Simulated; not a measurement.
The numbers below are computed, except where a source is named.
Pt76+, configuration [He]. Level of theory: scalar-relativistic Kohn-Sham, HCTH/407, spin-polarised, spherical densities, finite nucleus; Fermi nuclear charge, rms radius 5.427 fm (a radial shooting solver on a logarithmic mesh with Libxc functionals).

Unscreened Slater integrals over Kohn-Sham orbitals (eV). They are taken over the spin-up orbitals. Empty in this configuration: 2s.

integral,value
"F0(1s,1s)",1517.7
"F0(1s,2s)",506.33
"G0(1s,2s)",54.468
"F0(2s,2s)",357.03

Timing: the calculation behind this took 0.08 s (wall time) on one thread (processor not recorded).
